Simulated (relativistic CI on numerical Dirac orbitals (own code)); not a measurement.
# Slater and spin-orbit integrals, Th69+

Method of calculation: Dirac-Coulomb-Breit CI, orbitals from a KLI potential per configuration, model QED (radiative potential, 1s self-energy scaled to tabulated hydrogen-like ionisation energies), unscaled Slater integrals (own radial code, finite nucleus).

Slater integrals F^k, G^k are unscaled and averaged over j, outside the closed core [Ne]; ζ comes from projecting the Hamiltonian with its Breit term on Σ l·s of the shell.

- 3s2 3p6 3d3: F^2(3d,3d) = 778020, F^4(3d,3d) = 503120, ζ(3d) = 601560 cm⁻¹; <r>(3d) = 0.1316, <r^2>(3d) = 0.02003 (bohr units).
- 3s2 3p5 3d4: ζ(3p) = 4.7306e+06, F^2(3d,3d) = 777270, F^4(3d,3d) = 502620, F^2(3p,3d) = 670800, G^1(3p,3d) = 706830, G^3(3p,3d) = 473130, ζ(3d) = 598030 cm⁻¹; <r>(3p) = 0.1459, <r^2>(3p) = 0.02479, <r>(3d) = 0.1317, <r^2>(3d) = 0.02006 (bohr units).
- 3s 3p6 3d4: F^2(3d,3d) = 777070, F^4(3d,3d) = 502490, G^2(3s,3d) = 564960, ζ(3d) = 600250 cm⁻¹; <r>(3s) = 0.1452, <r^2>(3s) = 0.02422, <r>(3d) = 0.1317, <r^2>(3d) = 0.02007 (bohr units).

Task: Give the Racah parameters of the d shell in 3s2 3p6 3d3.

Result: B = F²/49 − 5F⁴/441 = 10174 cm⁻¹ and C = 35F⁴/441 = 39930 cm⁻¹.

Averages of the first 10 configurations, taken without configuration mixing, which lowers the lowest level and can move excited configurations by several eV; other configurations of the list can lie among them:

| Configuration | Parity | States | Average energy above the lowest level (eV) |
| --- | --- | --- | --- |
| 3s2 3p6 3d3 | even | 120 | 341.1 |
| 3s2 3p5 3d4 | odd | 1260 | 1136.2 |
| 3s 3p6 3d4 | even | 420 | 2034.4 |
| 3s2 3p6 3d2 4s | even | 90 | 3446.2 |
| 3s2 3p6 3d2 4p | odd | 270 | 3792.2 |
| 3s2 3p6 3d2 4d | even | 450 | 4111.0 |
| 3s2 3p5 3d3 4s | odd | 1440 | 4228.4 |
| 3s2 3p6 3d2 4f | odd | 630 | 4305.6 |
| 3s2 3p5 3d3 4p | even | 4320 | 4574.9 |
| 3s 3p6 3d3 4s | even | 480 | 5131.2 |

Cost: the run behind this took 2 s of wall time on one thread of AMD EPYC 7R43 (Zen 3). The host was shared, so the time is rough.
